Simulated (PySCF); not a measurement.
Finite-field polarisability of Ne+ (neon, charge +1)

[He] 2s2 2p5, 2P determinant. Computed with PySCF 2.14 in dyall-acv3z, with the spin-free X2C one-electron Hamiltonian (Gaussian nucleus). Frozen: 1s2. Energy changes in a uniform field (μhartree):

| axis | F (au) | HF | MP2 | CCSD | CCSD(T) |
| --- | --- | --- | --- | --- | --- |
| x | 0.012 | -92.306 | -95.821 | -95.531 | -95.854 |
| x | 0.024 | -369.247 | -383.311 | -382.150 | -383.443 |
| y | 0.013 | -99.809 | -105.144 | -104.930 | -105.435 |
| y | 0.026 | -399.312 | -420.667 | -419.811 | -421.832 |

By symmetry the remaining axis equals y.

Question: Derive α along x at CCSD(T) from the two fields.

Answer: With ΔE = −αF²/2 − γF⁴/24, α = −(16 ΔE(F) − ΔE(2F))/(6F²) = 1.331 bohr³.

Question: And the mean polarisability at each level?

Answer: The components xx, yy, zz at CCSD(T) are 1.331, 1.248, 1.248, the third axis being equal by symmetry to one of the two computed. Means: HF 1.215, MP2 1.273, CCSD 1.270, CCSD(T) 1.276 bohr³.
